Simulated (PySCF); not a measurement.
How methods differ on the fine-structure interval of Th⁷⁷⁺

Th⁷⁷⁺ [Ne] 3s2 3p1 [3p1/2^1, M_J = 1/2] → Th⁷⁷⁺ [Ne] 3s2 3p1 [3p3/2^1, M_J = 3/2], as a difference of total energies. Computed with PySCF 2.14 in an uncontracted even-tempered set (17 s from 31 bohr⁻², ratio 2.4; 15 p from 40 bohr⁻², ratio 2.4; 4 d from 130 bohr⁻², ratio 2.6; 4 f from 190 bohr⁻², ratio 2.6), with the two-component X2C-1e Hamiltonian. Correlated levels: 1s2 frozen; the 50 highest virtual spinors dropped. "Screened" scales the spin-orbit matrix elements by Boettger's factors to mimic the two-electron term; Breit and QED terms are absent.

```csv
method,fine-structure interval (cm⁻¹)
GHF (screened spin-orbit),7699900
GMP2 (screened spin-orbit),7690500
GHF (bare spin-orbit),7908100
```
